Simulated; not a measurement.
Two isomers of CH6BNOS: A = `OBNCS`, B = `COB(N)S`.

Program: an electronic-structure code. Geometries: PBE0-D4/def2-TZVP. ΔE: electronic, gas phase. CCSD(T)/CBS is the MP2 limit (def2-TZVPP, def2-QZVPP) plus CCSD(T) − MP2 in def2-TZVPP, frozen cores. DFT in def2-TZVPP. B3LYP here is the variant with VWN-RPA as its local correlation; programs differ in this. One conformer a species, not always the lowest.

Question: Which is lower in electronic energy at CCSD(T)/CBS, and by how much? (Estimate.)

Answer: The calculation gave: B, by 80.2 kJ/mol.

Question: Give E(B) − E(A) in kJ/mol with B3LYP, CCSD/def2-TZVPP, CCSD(T)/def2-TZVPP, r2SCAN-D4, PBE-D4, HF/def2-TZVPP, ωB97M-V. (Estimate.)

Answer: Computed: B3LYP -82.2, CCSD/def2-TZVPP -82.8, CCSD(T)/def2-TZVPP -80.8, r2SCAN-D4 -85.5, PBE-D4 -76.3, HF/def2-TZVPP -92.8, ωB97M-V -80.7. None reverses the order clearly.

Largest T1 diagnostic: 0.012.

From PBE to PBE0 (25 % exact exchange), in def2-TZVPP and without D4, E(B) − E(A) moves by −3.9 kJ/mol. In def2-TZVPP, CCSD(T) changes the Hartree–Fock value by +12.0 kJ/mol (the triples alone add +2.0 kJ/mol) and MP2 changes it by +12.0 kJ/mol.

Wall times of runs on species here (11 atoms): PBE-D4/def2-TZVPP single point (2 runs), 2 to 2.5 s each; PBE0-D4/def2-TZVP vibrational analysis, 2.3 min. They ran on 4 threads of Arm Neoverse V1 or Arm Neoverse V2. The hosts were shared, so the times are rough. The program was a development build.
